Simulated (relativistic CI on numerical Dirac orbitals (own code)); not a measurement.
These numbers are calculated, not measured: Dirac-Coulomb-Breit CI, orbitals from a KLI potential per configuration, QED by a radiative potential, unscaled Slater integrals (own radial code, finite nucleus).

CI space (outside the closed core 1s2): 2s2.2p4, 2s.2p5, 2p6, 2s2.2p3.3s, 2s2.2p3.3p, 2s2.2p3.3d, 2p5.3s, 2p5.3p, 2p5.3d, 2s.2p4.3s, 2s.2p4.3p, 2s2.2p3.4s, 2s.2p4.3d, 2s2.2p3.4p, 2s2.2p3.4d, 2s2.2p3.4f, 2s2.2p2.3s2, 2s2.2p2.3s.3p, 2s2.2p3.5s, 2s2.2p2.3s.3d, 2s2.2p3.5p, 2s2.2p2.3p2, 2s2.2p3.5d, 2s2.2p3.5f, 2s2.2p3.5g, 2s2.2p2.3p.3d, 2s.2p4.4s, 2s.2p3.3s2, 2s2.2p2.3d2, 2s.2p4.4p, 2s.2p4.4d, 2s.2p4.4f, 2s.2p3.3s.3p, 2s.2p3.3s.3d, 2s.2p3.3p2, 2s.2p3.3p.3d. Levels of other configurations are missing.

At this charge energies of transitions that change n are usually good to better than 1 %, and those within a shell (Δn = 0) to a few per cent.

Outline of the computed level scheme of No XCV. Lowest level of each configuration: 2s2.2p4 3P_2 at 0.0 eV; 2s.2p5 3P°_2 at 7364.8 eV; 2p6 1S_0 at 14930.8 eV; 2s2.2p3.3s 3P°_2 at 16048.3 eV; 2s2.2p3.3p 3D_2 at 16257.5 eV; 2s2.2p3.3d 3D°_2 at 18362.7 eV; 2s.2p4.3s 5P_3 at 23312.5 eV; 2s.2p4.3p 3D°_3 at 23529.7 eV.

Some strong electric-dipole decays among the lowest 45 levels: 2s2.2p3.3d 3D°_3 → 2s2.2p4 3P_2 (8.9e+15 s⁻¹); 2s2.2p3.3d 1P°_1 → 2s2.2p4 1S_0 (5.5e+15 s⁻¹); 2s2.2p3.3d 3D°_2 → 2s2.2p4 3P_2 (3.9e+15 s⁻¹); 2s.2p4.3p 3D°_3 → 2s2.2p4 3P_2 (2.2e+15 s⁻¹); 2p6 1S_0 → 2s.2p5 1P°_1 (1.2e+15 s⁻¹); 2s.2p4.3s 3P_2 → 2s.2p5 3P°_2 (1.2e+15 s⁻¹); 2s2.2p3.3s 1D°_2 → 2s2.2p4 1D_2 (1.1e+15 s⁻¹); 2s2.2p3.3s 3S°_1 → 2s2.2p4 3P_1 (1.1e+15 s⁻¹).

LS names give the leading component of a level, which can be under half, so a name can repeat, a term be missing and a line seem to break the LS rules.

Timing: the run behind this took 7.4 s of wall time on one thread (processor not recorded).
